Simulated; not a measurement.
Calculated with an electronic-structure code (gas phase, PBE0-D4/def2-TZVP geometries, no zero-point term in ΔE). CCSD(T)/CBS adds triple-zeta CCSD(T) − MP2 to the extrapolated MP2 energy (def2 sets, frozen cores). This one scheme is used for every species. Functionals use def2-TZVPP. One conformer a species, not always the lowest.

Consider the ligand exchange at a B–O bond: `CB(O[SiH3])O[SiH3]` + HCl → `CB(Cl)O[SiH3]` + `O[SiH3]`.

| level | ΔE (kcal/mol) |
| --- | --- |
| ωB97X-V | 7.1 |
| ωB97M-V | 7.2 |
| B2PLYP | 6.8 |
| PBE0 | 5.6 |
| MP2/def2-TZVPP | 6.1 |
| SCS-MP2/def2-TZVPP | 6.8 |
| HF/def2-QZVPP | 9.3 |
| HF/CBS(def2) | 9.3 |

Task: What does CCSD(T)/CBS give? (Estimate.)

Result: Computed: +7.2 kcal/mol. The listed levels differ from it by -0.1, 0.0, -0.4, -1.6, -1.1, -0.4, 2.1, 2.1 kcal/mol.

Largest T1 diagnostic among the species: 0.012.

The D4 term adds +1.7 kcal/mol with B3LYP and +1.0 kcal/mol with PBE0; it sums over pairs of atoms, weighted by their polarisabilities, and B3LYP, whose exchange is more repulsive, gets the larger term. In def2-TZVPP, CCSD(T) changes the Hartree–Fock value by −1.4 kcal/mol (the triples alone add −0.5 kcal/mol) and MP2 changes it by −2.9 kcal/mol.

B3LYP here is the variant with VWN-RPA as its local correlation; programs differ in this.

CCSD(T)/CBS has its own doubt, a few kJ/mol and more with outer-core shells, so smaller differences from it don't rank the levels.

Wall-clock times of runs on species here (2 to 15 atoms): CCSD(T)/def2-QZVPP single point, 0.95 s on 2 threads; PBE0-D4/def2-TZVP relaxation (4 runs), 0.65 to 55 s each on 2 to 4 threads, plus one NVIDIA H100 GPU for one of the runs. The processor was AMD EPYC 7R13 (where recorded). Some hosts and some GPUs were shared with other jobs. The program was a development build.
